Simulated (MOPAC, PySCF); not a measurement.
[Zr(Cl)2(OCH3)2], neutral singlet in the gas phase. 

Cartesian coordinates (Å):
```xyz
13

Zr    -0.1221    -0.3741     0.3326
Cl    -2.3578     0.3864     0.6111
Cl     1.0709     0.9211    -1.2661
O     -0.1625    -2.1840    -0.2491
C     -0.1463    -3.5408    -0.5759
H      0.4822    -4.1065     0.1332
H      0.2570    -3.6836    -1.5928
H     -1.1690    -3.9536    -0.5445
O      0.7735    -0.2660     2.0068
C      1.4365    -0.2975     3.2346
H      0.7155    -0.1816     4.0618
H      2.1704     0.5239     3.2933
H      1.9703    -1.2545     3.3662
```
Charge 0, multiplicity 1.

All levels are single points at this geometry (r2SCAN-D4/def2-SVP); Pople sets use spherical d functions. Orbital energies aren't observables, and empty levels follow the basis.

PBE-D3(BJ)/def2-TZVP in PySCF gives HOMO (eV) = -7.10.

Q: Estimate the HOMO (eV) from each of these levels: TPSSh-D3(BJ)/def2-TZVP in PySCF; B3LYP/6-311+G** (LANL2DZ on Zr) in PySCF; B3LYP/6-31G* (LANL2DZ on Zr) in PySCF; B3LYP/LANL2DZ in PySCF; BP86/6-31G* (LANL2DZ on Zr) in PySCF; M06-2X/6-31G* (LANL2DZ on Zr) in PySCF; SVWN5/6-31G* (LANL2DZ on Zr) in PySCF; PM7 in MOPAC.

A: 
```csv
level,HOMO (eV)
TPSSh-D3(BJ)/def2-TZVP in PySCF,-7.81
B3LYP/6-311+G** (LANL2DZ on Zr) in PySCF,-8.45
B3LYP/6-31G* (LANL2DZ on Zr) in PySCF,-8.30
B3LYP/LANL2DZ in PySCF,-8.36
BP86/6-31G* (LANL2DZ on Zr) in PySCF,-7.17
M06-2X/6-31G* (LANL2DZ on Zr) in PySCF,-9.99
SVWN5/6-31G* (LANL2DZ on Zr) in PySCF,-7.17
PM7 in MOPAC,-10.11
```
